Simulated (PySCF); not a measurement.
## C₆ coefficients of unlike pairs at PBE0

Calculated with PySCF 2.14 from the dipole response of each species, C₆(A,B) = (3/π) ∫ α_A(iu) α_B(iu) du, in atomic units, from isotropic polarisabilities. For ions this is the dispersion term alone; charge-induced terms of lower order in 1/R come first.

```
species                configuration                                                                      basis      relativity  α (bohr³)  C₆ (like pair)
     Al            [Ne] 3s2 3p1 (2P)  x2c-TZVPPall with one added diffuse shell each of s, p, d type (6s6p4d1f)   spin-free X2C      62.65           558.8
    Rn⁺  [Xe] 4f14 5d10 6s2 6p5 (2P)                                aug-cc-pV5Z-PP with ECP60MDF (8s8p6d4f3g2h)  core potential      22.08           223.4
   Ge³⁺           [Ar] 3d10 4s1 (2S)                                                  aug-cc-pVTZ-DK (7s6p4d2f)   spin-free X2C      6.168           13.41
     Zn           [Ar] 3d10 4s2 (1S)                                aug-cc-pVQZ-PP with ECP10MDF (7s7p6d4f3g2h)  core potential      41.16           304.6
```

Q: Estimate C₆ for Zn with Al.

A: The integral gives 409.1. The combination rule 2 C_A C_B / (C_A α_B/α_A + C_B α_A/α_B) gives 409.8 and the geometric mean 412.6.

No spin-orbit coupling is included.

The other pairs:

```json
{"pair": "Zn, Rn⁺", "C₆": "240.2"}
{"pair": "Zn, Ge³⁺", "C₆": "61.18"}
{"pair": "Ge³⁺, Al", "C₆": "79.16"}
{"pair": "Rn⁺, Al", "C₆": "305.8"}
{"pair": "Ge³⁺, Rn⁺", "C₆": "54.37"}
```
